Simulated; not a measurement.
A nudged elastic band was laid between two geometries of GaH5O4 (10 atoms, charge 0, multiplicity 1).

Level of theory: RKS BLYP-D4/def2-SVP.

| Item | Value |
| --- | --- |
| movable images | 7 |
| climbing image | yes |
| spring | 5.0 eV/Å² |
| optimiser | quadratic models (default) |
| start path | through a guess of the saddle point |
| force threshold | 0.05 eV/Å |
| iteration limit | 60 |
| end points | relaxed |

Image 0:

```xyz
10
Properties=species:S:1:pos:R:3
Ga 0.155 -0.987 0.235
H -0.472 -2.156 1.057
O 1.056 0.453 1.008
O 0.554 -1.113 -1.547
H -1.194 0.403 -1.296
O -1.443 0.397 -0.336
O -1.049 1.758 0.098
H 1.199 0.367 1.970
H 1.378 -0.636 -1.766
H -0.184 1.513 0.577
```

Image 8:

```xyz
10
Properties=species:S:1:pos:R:3
Ga 0.451 -0.032 -0.144
H -1.412 -2.233 0.293
O 1.643 -0.163 1.209
O 0.918 -0.588 -1.788
H -1.798 -1.611 0.059
O -1.218 0.722 0.153
O -0.765 2.057 -0.421
H 1.252 0.139 2.053
H 1.837 -0.920 -1.782
H -0.906 2.627 0.368
```

Problem. What changes between the two ends?

Solution. Bonds broken: Ga1–H2, H5–O6. Bonds formed: H2–H5. GaH5O4 becomes GaH3O4 + H2.

Problem. What energy profile does the band end with?

Solution. The run converged. The highest image is number 5 of 0 to 8, 1.45 eV above the first end and 0.75 eV above the last; the last end lies 0.70 eV above the first. A structure lower than the last end lies on the path between it and the top, so the climb from that side starts below the end, which may itself be a saddle point or a shallow side well. A vibrational analysis at the climbing image gives one clearly imaginary mode, 1059i cm⁻¹: a first-order saddle point. The orbitals stay closed-shell, which can raise the energy where a bond breaks towards radicals; this wasn't checked here.

| image | path coordinate (Å) | energy (eV) | Ga1–H2 (Å) | H5–O6 (Å) | H2–H5 (Å) |
| --- | --- | --- | --- | --- | --- |
| 0 | 0.00 | 0.00 | 1.56 | 0.99 | 3.55 |
| 1 | 1.12 | 0.09 | 1.56 | 0.98 | 3.42 |
| 2 | 2.24 | 0.43 | 1.57 | 0.98 | 3.06 |
| 3 | 3.36 | 0.49 | 1.58 | 0.98 | 2.84 |
| 4 | 4.47 | 0.60 | 1.59 | 0.99 | 2.24 |
| 5 | 5.59 | 1.45 | 1.87 | 1.27 | 1.03 |
| 6 | 6.68 | 0.69 | 2.64 | 2.29 | 0.77 |
| 7 | 7.76 | 0.68 | 2.99 | 2.58 | 0.77 |
| 8 | 8.84 | 0.70 | 2.92 | 2.41 | 0.77 |

Problem. What is the geometry of the highest image?

Solution. 
```xyz
10
Properties=species:S:1:pos:R:3
Ga 0.506 -0.535 -0.009
H -1.095 -1.412 0.392
O 1.849 -0.564 1.204
O 0.849 -0.759 -1.764
H -1.451 -0.445 0.295
O -1.004 0.746 0.365
O -1.320 1.776 -0.639
H 1.536 -0.358 2.106
H 1.801 -0.921 -1.910
H -1.671 2.472 -0.040
```

The band took 35 iterations and of the order of 6 core-minutes.

The run took 3.3 min on 2 threads of AMD EPYC 9R45 96-Core Processor (Zen 5), on a shared host, peak memory 0.18 GiB.
